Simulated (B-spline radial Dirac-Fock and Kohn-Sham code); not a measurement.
# Magnetic form factor of the 5d shell of Bk²⁶⁺

System: berkelium as Bk²⁶⁺ in the configuration 1s2 2s2 2p6 3s2 3p6 3d10 4s2 4p6 4d10 4f14 5s2 5p6 5d3.

Input file task.json (cfg lists n, l and occupation; rrms is the nuclear radius in fm):

```json
{"items": [{
  "Z": 97,
  "q": 26,
  "cfg": [[1, 0, 2], [2, 0, 2], [2, 1, 6], [3, 0, 2], [3, 1, 6], [3, 2, 10], [4, 0, 2], [4, 1, 6], [4, 2, 10], [4, 3, 14], [5, 0, 2], [5, 1, 6], [5, 2, 3]],
  "A": 247,
  "rrms": 5.8153,
  "do": ["scatter"],
  "s": [0.0, 0.04, 0.05, 0.07, 0.09, 0.11, 0.13, 0.17, 0.21, 0.26, 0.32, 0.4, 0.5, 0.62, 0.78, 0.97, 1.21, 1.51, 1.88, 2.34, 2.92, 3.64, 4.54],
  "pz": [0, 0.1, 0.2, 0.3, 0.4, 0.5, 0.6, 0.8, 1.0, 1.2, 1.4, 1.6, 1.8, 2.0, 2.5, 3.0, 4.0, 5.0, 7.0, 10.0, 15.0, 20.0, 30.0, 40.0, 60.0, 100.0],
  "hv_scatter": [1000, 2000, 5000, 8047.8, 10000, 30000, 200000, 1000000]
}]}
```

Run with: `python xray_run.py task.json out`

The computed values come from a radial finite-basis atomic code: Dirac-Fock densities. ⟨j_K⟩ is the integral of the 5d radial density with the spherical Bessel function j_K(4πsr), s = sin θ/λ.

| s (Å⁻¹) | ⟨j0⟩ | ⟨j2⟩ | ⟨j4⟩ |
| --- | --- | --- | --- |
| 0 | 1.0000 | 0.0000 | 0.0000 |
| 0.04 | 0.9937 | 0.0025 | 0.0000 |
| 0.05 | 0.9902 | 0.0039 | 0.0000 |
| 0.07 | 0.9808 | 0.0077 | 0.0000 |
| 0.09 | 0.9684 | 0.0126 | 0.0001 |
| 0.11 | 0.9531 | 0.0186 | 0.0001 |
| 0.13 | 0.9350 | 0.0257 | 0.0002 |
| 0.17 | 0.8910 | 0.0427 | 0.0007 |
| 0.21 | 0.8377 | 0.0629 | 0.0015 |
| 0.26 | 0.7605 | 0.0912 | 0.0033 |
| 0.32 | 0.6568 | 0.1273 | 0.0071 |
| 0.4 | 0.5102 | 0.1735 | 0.0157 |
| 0.5 | 0.3330 | 0.2189 | 0.0323 |
| 0.62 | 0.1570 | 0.2439 | 0.0596 |
| 0.78 | 0.0135 | 0.2231 | 0.0994 |
| 0.97 | -0.0326 | 0.1458 | 0.1313 |
| 1.21 | 0.0064 | 0.0444 | 0.1269 |
| 1.51 | 0.0534 | -0.0099 | 0.0721 |

Radial moments of the shell: ⟨r²⟩ = 0.5367, ⟨r⁴⟩ = 0.4002, ⟨r⁶⟩ = 0.3804 in powers of bohr.
